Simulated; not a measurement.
A set of 12 reactions (hydrolysis), with CCSD(T)/CBS values in kJ/mol:

```csv
reaction,ΔE
`[CH3][GeH]([F])[Br]` + H₂O → `[CH3][GeH]([OH])[F]` + HBr,44.8
`B/C=N\BF` + H₂O → `O/C=N/BF` + BH₃,10.6
`F[Si]1([SeH])CO1` + H₂O → `O[Si]1(F)CO1` + H₂Se,-41.6
`[OH][Ga]([SH])[Cl]` + H₂O → `[OH][Ga]([OH])[Cl]` + H₂S,38.8
`FC(F)C(Cl)Cl` + H₂O → `OC(Cl)Cl` + `FCF`,36.4
`[NH2][GeH2][NH][SiH](N)F` + H₂O → `[NH2][GeH2][OH]` + `N[SiH](N)F`,1.4
`C=CC(=C)F` + H₂O → `C=CC(=C)O` + H–F,-12.7
`B[SiH2]O[SiH2]F` + H₂O → `B[SiH2]O` + `O[SiH2]F`,23.5
`C[CH2][Mg][OH]` + H₂O → `[OH][Mg][OH]` + `CC`,-145.0
`S[SiH](S)Cl` + H₂O → `O[SiH](S)S` + HCl,-3.0
`O[C](=S)[InH][F]` + H₂O → `[OH][InH][F]` + `OC=S`,-16.0
`C[CH2][Sn][Cl]` + H₂O → `C[CH2][Sn][OH]` + HCl,73.8
```

Gas-phase electronic energies from the program, PBE0-D4/def2-TZVP geometries. CCSD(T)/CBS adds triple-zeta CCSD(T) − MP2 to the extrapolated MP2 energy (def2 sets, frozen cores). This one scheme is used for every species. Double bonds are as drawn, so ΔE can hold a change between cis and trans. DFT in def2-TZVPP. B3LYP here is the variant with VWN-RPA as its local correlation; programs differ in this. def2 core potentials past Kr. For Br, Ga, Ge, In, Mg, Se, Sn outer-core shells are correlated without core-valence functions, which leaves a few kJ/mol of doubt a bond. Scalar relativity is left out up to krypton. One conformer a species, not always the lowest. Close contacts that the SMILES don't draw, and that count in the energies: N···B 1.97 Å in `B/C=N\BF`.

Q: Give the mean, mean absolute and largest difference (level minus CCSD(T)/CBS, kJ/mol) for: PBE0-D4, B3LYP-D4, ωB97X-V, ωB97M-V, PBE, r2SCAN, PBE0, MP2/def2-TZVPP, CCSD/def2-TZVPP, CCSD(T)/def2-TZVPP, HF/def2-QZVPP, SCS-MP2/def2-QZVPP, HF/CBS(def2), CCSD/CBS(def2). (An estimate is asked.)

A: the program gave:
| level | mean | mean absolute | largest |
| --- | --- | --- | --- |
| PBE0-D4 | 0.7 | 5.1 | -12.3 |
| B3LYP-D4 | -3.8 | 5.1 | -17.1 |
| ωB97X-V | -6.1 | 6.9 | -20.5 |
| ωB97M-V | -3.4 | 4.2 | -12.3 |
| PBE | -2.3 | 7.2 | -21.9 |
| r2SCAN | -4.7 | 6.2 | -15.2 |
| PBE0 | -2.1 | 5.5 | -15.8 |
| MP2/def2-TZVPP | -1.9 | 2.4 | -5.3 |
| CCSD/def2-TZVPP | -5.3 | 5.6 | -12.5 |
| CCSD(T)/def2-TZVPP | -3.5 | 3.8 | -6.4 |
| HF/def2-QZVPP | -14.9 | 18.9 | -52.8 |
| SCS-MP2/def2-QZVPP | -4.1 | 4.1 | -8.9 |
| HF/CBS(def2) | -15.0 | 19.0 | -52.7 |
| CCSD/CBS(def2) | -1.7 | 2.5 | -6.2 |

The largest T1 diagnostic in the set is 0.019, for `O[C](=S)[InH][F]` (customary mark 0.02).

CCSD(T)/CBS is a level of theory with its own doubt, and the functionals carry their triple-zeta basis error, so these figures describe this set and don't rank the functionals.

Wall-clock times of runs on species here (2 to 14 atoms): PBE0-D4/def2-TZVPP single point (36 runs), 0.15 to 8.5 s each on 2 to 4 threads, plus one NVIDIA H100 GPU for one of the runs; B97M-V/def2-TZVPP single point (30 runs), 0.45 to 19 s each on 2 to 4 threads; MP2/def2-QZVPP single point (22 runs), 4.7 to 23 s each on 2 to 4 threads, plus one NVIDIA H100 GPU for 2 of the runs; PBE0-D4/def2-TZVP vibrational analysis (30 runs), 0.8 s to 2.6 min each on 2 to 4 threads, plus one NVIDIA H100 GPU for one of the runs. They ran on various AMD EPYC, Arm Neoverse and Intel Xeon processors (where recorded). Some hosts and some GPUs were shared, and the program was a development build.
